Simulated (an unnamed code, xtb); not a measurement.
## Relative energy of two structures of BGeH2P

We compare I, a singlet given by its coordinates, with II, a singlet given by its coordinates. Both are isolated molecules in the gas phase, relaxed with PBE0-D4/def2-TZVP.

I (Å):

```xyz
5

B    -0.1463   -0.5781   -0.1071
Ge   -0.7113    1.5547    0.1785
P    -0.9060   -0.2018    1.5061
H     0.2649   -1.5912   -0.5804
H     0.0443    0.3188   -1.0012
```

Close contacts (Å): B1–Ge2 2.22, B1–P3 1.82, Ge2–P3 2.21, B1–H4 1.19, B1–H5 1.28, Ge2–H5 1.87.

II (Å):

```xyz
5

B     0.3304    0.3047    0.7491
Ge   -1.6227    0.4997    0.3691
P     0.2863   -0.6585   -0.7661
H     1.1872    0.5999    1.5087
H    -1.2156   -0.5176   -1.0726
```

Close contacts (Å): B1–Ge2 2.00, B1–P3 1.80, Ge2–P3 2.50, B1–H4 1.18, Ge2–H5 1.81, P3–H5 1.54.

Question: Which of the two would you expect CCSD(T)/def2-TZVPP electronic energies to favour?

Answer: Structure I; the calculation gives E(II) − E(I) = +15.8 kcal/mol.

Level by level:

```csv
level,geometry,E(II) − E(I) (kcal/mol),departure from the last row (kcal/mol),"job, with rough time for the two"
PBE0-D4/def2-TZVP,PBE0-D4/def2-TZVP,+16.7,+0.9,"optimisation, 30 s"
HF/def2-TZVPP,PBE0-D4/def2-TZVP,+19.4,+3.6,part of the CCSD(T) run
MP2/def2-TZVPP,PBE0-D4/def2-TZVP,+16.8,+0.9,part of the CCSD(T) run
CCSD(T)/def2-TZVPP,PBE0-D4/def2-TZVP,+15.8,,"single point, 39 s"
```

The levels shown agree on the order. The largest departure from CCSD(T)/def2-TZVPP is that of HF/def2-TZVPP, 3.6 kcal/mol. Levels run at GFN2-xTB geometries aren't shown.

With harmonic frequencies from PBE0-D4/def2-TZVP (ideal gas, rigid rotor, one conformer each, 298.15 K, 1 atm): on the last row, ΔE + ΔZPE = +15.1, ΔH = +15.2, ΔG = +15.1 kcal/mol.

The correlated steps freeze 15 core orbitals; the filled d shell of Ge is correlated, in a basis made for valence electrons. Run with the unnamed code; the last row on 2 threads of Arm Neoverse V1 on a shared host.
